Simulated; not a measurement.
Values are calculated unless marked as measured or tabulated.
Species: In+. Configuration: [Kr] 4d10 5s2. Level of theory: Dirac Kohn-Sham, exchange-only B88, spin-unpolarised, spherical densities, point nucleus (a radial shooting solver on a logarithmic mesh with Libxc functionals).

Unscreened Slater integrals over Kohn-Sham orbitals (cm^-1). Large and small components are both included. Empty in this configuration: 5p1/2.

| integral | value |
|---|---|
| F0(5s1/2,5s1/2) | 79037 |
| F0(5s1/2,4d5/2) | 97236 |
| G2(5s1/2,4d5/2) | 14399 |
| F0(5s1/2,4d3/2) | 97429 |
| G2(5s1/2,4d3/2) | 13875 |
| F0(5s1/2,4p3/2) | 100040 |
| G1(5s1/2,4p3/2) | 6056.2 |
| F0(5s1/2,5p1/2) | 69124 |
| G1(5s1/2,5p1/2) | 44476 |
| F0(4d5/2,4d5/2) | 167790 |
| F2(4d5/2,4d5/2) | 83152 |
| F4(4d5/2,4d5/2) | 54334 |
| F0(4d5/2,4d3/2) | 168960 |
| F2(4d5/2,4d3/2) | 83747 |
| G2(4d5/2,4d3/2) | 83692 |
| G4(4d5/2,4d3/2) | 54706 |
| F0(4d5/2,4p3/2) | 186380 |
| F2(4d5/2,4p3/2) | 92241 |
| G1(4d5/2,4p3/2) | 116660 |
| G3(4d5/2,4p3/2) | 71396 |
| F0(4d5/2,5p1/2) | 79345 |
| G3(4d5/2,5p1/2) | 6629.9 |
| F0(4d3/2,4d3/2) | 170150 |
| F2(4d3/2,4d3/2) | 84374 |
| F0(4d3/2,4p3/2) | 187960 |
| F2(4d3/2,4p3/2) | 93362 |
| G1(4d3/2,4p3/2) | 118320 |
| G3(4d3/2,4p3/2) | 72463 |
| F0(4d3/2,5p1/2) | 79450 |
| G1(4d3/2,5p1/2) | 7772.6 |
| F0(4p3/2,4p3/2) | 211980 |
| F2(4p3/2,4p3/2) | 110920 |
| F0(4p3/2,5p1/2) | 80871 |
| G2(4p3/2,5p1/2) | 3352.0 |
| F0(5p1/2,5p1/2) | 62434 |

The calculation behind this took 0.21 s of wall time on one thread of Intel Xeon Platinum 8259CL. The host was shared, so the time is rough.
